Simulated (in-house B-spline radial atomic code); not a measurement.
Ionisation energies along the 80-electron series, configuration [Xe] 4f14 5d10 6s2, as differences of self-consistent energies. Dirac energy differences include first-order Breit, QED and recoil terms. NIST's values go from ground level to ground level; the uncertainty of those that are theory runs from under 0.1 % in few-electron ions to several per cent in heavy many-electron ones. Computed with a radial B-spline atomic code at the basis-set limit: Dirac-Hartree-Fock, average of the configuration, finite nuclei.

```csv
ion,configuration after,ionisation energy (eV),IE/(q+1)² (eV),-ε less Coulomb ΔSCF (eV),Breit and QED recoil part (eV),tabulated value (eV),tabulated kind,computed minus tabulated (eV)
Pu14+,[Xe] 4f14 5d10 6s1,258.2,1.1474,0.30828,-0.44056,258,tabulated theory,0.2
Am15+,[Xe] 4f14 5d10 6s1,284.1,1.1099,0.31129,-0.48745,284,tabulated theory,0.1
Cm16+,[Xe] 4f14 5d10 6s1,?,?,?,?,?,tabulated theory,?
Bk17+,[Xe] 4f14 5d10 6s1,?,?,?,?,?,tabulated theory,?
Cf18+,[Xe] 4f14 5d10 6s1,368.4,1.0204,0.32169,-0.64588,368,tabulated theory,0.4
Es19+,[Xe] 4f14 5d10 6s1,398.6,0.99643,0.32556,-0.70484,398,tabulated theory,0.6
Fm20+,[Xe] 4f14 5d10 6s1,429.8,0.97467,0.32962,-0.76697,430,tabulated theory,-0.2
Md21+,[Xe] 4f14 5d10 6s1,462.2,0.95489,0.33388,-0.83258,462,tabulated theory,0.2
No22+,[Xe] 4f14 5d10 6s1,495.6,0.93684,0.33833,-0.90167,496,tabulated theory,-0.4
```

(1) Fill in the row of Cm16+.

(2) Fill in the row of Bk17+.

Results:

(1) ionisation energy (eV): 311.2; IE/(q+1)² (eV): 1.0767; -ε less Coulomb ΔSCF (eV): 0.31456; Breit and QED recoil part (eV): -0.53739; tabulated value (eV): 311; computed minus tabulated (eV): 0.2.

(2) ionisation energy (eV): 339.2; IE/(q+1)² (eV): 1.0471; -ε less Coulomb ΔSCF (eV): 0.31803; Breit and QED recoil part (eV): -0.59014; tabulated value (eV): 339; computed minus tabulated (eV): 0.2.

Cost: 18 timed runs behind this took 0.74 to 2.3 s of wall time each (median 1.2 s), on one thread (processor not recorded).
